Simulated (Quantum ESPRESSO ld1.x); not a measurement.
The numbers below are computed, except where a source is named.
Species: Er34+. Configuration: [Ar] 3d10 4s2 4p4.

Code: ld1.x of Quantum ESPRESSO 7.5. Model: scalar-relativistic Kohn-Sham, revPBE, spin-unpolarised, spherical densities, point nucleus.

Energy parts (hartree):
part                      energy
total                 -12435.708
kinetic                13539.089
electron-nucleus      -28652.046
Hartree                 2902.544
exchange-correlation    -225.294

Orbitals (lengths in bohr, moments of r in powers of bohr; r(max) is where P^2 peaks):
orbital  occ.  eigenvalue (hartree)  r(max)      <r^4>
1s          2              -2159.72   0.013  8.637e-07
2s          2              -405.021   0.073  0.0001335
2p          6              -364.133   0.060  0.0001015
3s          2              -128.134   0.206   0.004773
3p          6              -115.671   0.203   0.004956
3d         10              -100.452   0.165   0.003751
4s          2              -58.4569   0.444    0.07424
4p          4              -53.8168   0.455    0.08433
4d          0              -47.9504   0.451    0.08883
5s          0              -33.3866   0.803     0.6111

The highest occupied level is 4p at -1464.4 eV. The density falls to 0.001 e/bohr^3 at r = 1.14 bohr.

Timing: the run behind this needed 1.9 s of wall time on one thread (processor not recorded).
